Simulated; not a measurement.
`[F][W](=[S])(=[S])[Cl]` + `CO[SiH](F)OC` → `[F][W]([F])(=[S])=[S]` + `CO[SiH](Cl)OC`  (redistribution)

Calculated with an electronic-structure code (gas phase, PBE0-D4/def2-TZVP geometries, no zero-point term in ΔE). CBS: MP2 limit from def2 TZ/QZ plus the TZ coupled-cluster correction, frozen cores. Functionals use def2-TZVPP. Elements past krypton have def2 core potentials. For W outer-core shells are correlated without core-valence functions, which leaves a few kJ/mol of doubt a bond. One conformer a species, not always the lowest.

`[F][W](=[S])(=[S])[Cl]`:

```xyz
5

F    -1.301    1.415   -0.131
W    -0.058    0.060   -0.007
S    -0.920   -1.585    0.995
S     0.483   -0.568   -1.948
Cl    1.796    0.678    1.090
```

`CO[SiH](F)OC`:

Z-matrix (Å, degrees):
```
C
O 1 1.411
H 1 1.094 2 111.3
H 1 1.091 2 108.1 3 -119.5
H 1 1.095 2 111.2 3 121.6
Si 2 1.623 1 125.9 3 -54.7
O 6 1.612 2 108.9 1 169.0
F 6 1.597 2 107.7 1 48.2
H 6 1.471 2 113.8 1 -70.5
C 7 1.413 6 126.6 2 -48.1
H 10 1.094 7 110.9 6 -71.5
H 10 1.091 7 108.0 6 169.5
H 10 1.093 7 111.2 6 50.0
```

`[F][W]([F])(=[S])=[S]`:

Cartesian coordinates in Å:
```
F 1.683 0.384 0.777
W 0.020 -0.007 0.089
F -1.189 -0.544 1.369
S -0.734 1.708 -0.886
S 0.220 -1.541 -1.349
```

`CO[SiH](Cl)OC`:

```xyz
13

C     2.450    0.880   -0.468
O     1.187    0.846    0.159
Si   -0.051   -0.094   -0.283
Cl    0.517   -2.073   -0.293
O    -1.204    0.157    0.822
C    -2.439   -0.522    0.880
H     2.366    1.154   -1.525
H     2.954   -0.088   -0.393
H     3.055    1.633    0.039
H    -0.517    0.194   -1.657
H    -3.018   -0.096    1.699
H    -3.007   -0.402   -0.049
H    -2.292   -1.590    1.068
```

```json
{"species": "`[F][W](=[S])(=[S])[Cl]`", "PBE0-D4 energy (Eh)": "-1423.30538"}
{"species": "`CO[SiH](F)OC`", "PBE0-D4 energy (Eh)": "-620.03607"}
{"species": "`[F][W]([F])(=[S])=[S]`", "PBE0-D4 energy (Eh)": "-1063.03002"}
{"species": "`CO[SiH](Cl)OC`", "PBE0-D4 energy (Eh)": "-980.29058"}
```

(1) Work out ΔE.

Largest T1 diagnostic among the species: 0.022, so the coupled-cluster value is less sure than usual.

Results:

(1) ΔE = (-1063.03002) + (-980.29058) − (-1423.30538) − (-620.03607) = 0.02085 Eh = +54.7 kJ/mol. CCSD(T)/CBS gives +66.7 kJ/mol.

From PBE to PBE0 (25 % exact exchange), in def2-TZVPP and without D4, ΔE moves by +6.6 kJ/mol.

Wall times of runs on species here (5 to 13 atoms): PBE0-D4/def2-TZVPP single point (4 runs), 2.7 to 14 s each on 2 to 4 threads, plus one NVIDIA H100 GPU for 2 of the runs; PBE0-D4/def2-TZVP relaxation (4 runs), 18 to 49 s each on 2 to 4 threads, plus one NVIDIA H100 GPU for 2 of the runs; CCSD(T)/def2-TZVPP single point (4 runs), 22 s to 2.9 min each on 2 to 4 threads, plus one NVIDIA H100 GPU for 2 of the runs; PBE0-D4/def2-TZVP vibrational analysis (2 runs), 68 to 98 s each on 4 threads. They ran on AMD EPYC 7R13 or Arm Neoverse V1 (where recorded). Some hosts and some GPUs were shared with other jobs. The program was a development build.
